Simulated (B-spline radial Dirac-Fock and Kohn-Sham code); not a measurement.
## Elastic scattering of 6.44 keV positrons by neutral seaborgium

Model: relativistic (Dirac) partial waves in the static field of the Dirac-Fock atom, without polarisation or absorption potentials. Program: a radial finite-basis atomic code.

Input of the calculation (task.json; shells as n, l, electrons):

```json
{"items": [{
  "Z": 106,
  "q": 0,
  "cfg": [[1, 0, 2], [2, 0, 2], [2, 1, 6], [3, 0, 2], [3, 1, 6], [3, 2, 10], [4, 0, 2], [4, 1, 6], [4, 2, 10], [4, 3, 14], [5, 0, 2], [5, 1, 6], [5, 2, 10], [5, 3, 14], [6, 0, 2], [6, 1, 6], [6, 2, 4], [7, 0, 2]],
  "A": 269,
  "rrms": 5.9666,
  "do": "elastic",
  "energies": [[6440.0, 1]],
  "theta": [0, 0.5, 1, 2, 4, 8, 12, 16, 24, 32, 45, 60, 75, 90, 105, 120, 135, 150, 165, 180]
}]}
```

Command: `python xray2_run.py task.json out`

| θ (°) | dσ/dΩ (a₀²/sr) |
| --- | --- |
| 0 | 375 |
| 0.5 | 358 |
| 1 | 314 |
| 2 | 199 |
| 4 | 63.6 |
| 8 | 10.6 |
| 12 | 3.26 |
| 16 | 1.45 |
| 24 | 0.469 |
| 32 | 0.203 |
| 45 | 0.0727 |
| 60 | 0.0306 |
| 75 | 0.0161 |
| 90 | 0.00986 |
| 105 | 0.00676 |
| 120 | 0.00506 |
| 135 | 0.00408 |
| 150 | 0.00351 |
| 165 | 0.00322 |
| 180 | 0.00312 |

The total elastic cross section is 4.77 a₀², the first transport cross section 0.182 a₀² and the second, weighted with (3/2) sin²θ, 0.372 a₀². The mean deflection is ⟨1 − cos θ⟩ = 0.0381, and 0.73 % of the collisions scatter beyond 90°.
